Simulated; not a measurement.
Relaxations of different proposals for one formula. Mo(O)F4, drawn as [O]=[Mo]([F])([F])([F])[F]. Multiplicity 1 throughout.

Atoms are numbered as in this geometry, which each start damages in one way:

```xyz
6

Mo     0.0789    -0.0457     0.0718
O      1.1645    -0.6722     1.0851
F     -1.1088     0.6383    -1.0292
F      0.0755     1.5818     0.7970
F      1.0271    -0.3287    -1.4099
F     -1.2372    -1.1735     0.4852
```
Charge 0, spin multiplicity 1.

Calculation: PBE0/def2-TZVP with def2 ECPs, restricted.

```tsv
	start	first stationary point	final structure	point group	ΔE (kcal/mol)
A	positions of Mo1 and O2 exchanged	minimum	same bonds	C4v	0.0
B	bond Mo1-F5 stretched by 0.5 A	minimum	same bonds; against A: F–Mo 1.81/1.90 against 1.83 Å; sorted bond angles differing by up to 74°	C3v	19.9
C	bond Mo1-F4 stretched by 0.9 A	minimum	same bonds; against A: F–Mo 1.81/1.90 against 1.83 Å; sorted bond angles differing by up to 74°	C3v	19.9
D	all coordinates scaled by 0.88	minimum	same bonds; against A: F–Mo 1.81/1.90 against 1.83 Å; sorted bond angles differing by up to 74°	C3v	19.9
```

ΔE is the electronic energy of the final structure above the lowest one found. Bonds are judged by distance (1.2 times the sum of covalent radii, 1.32 for bridging hydrogen, 1.5 where pieces are held stiffly; atoms across a flat four-ring of two O, N, S or halogen bridges, and doubly bridged s-block atoms, are not joined). An optimiser finds the nearest stationary point, so a lower structure may exist.
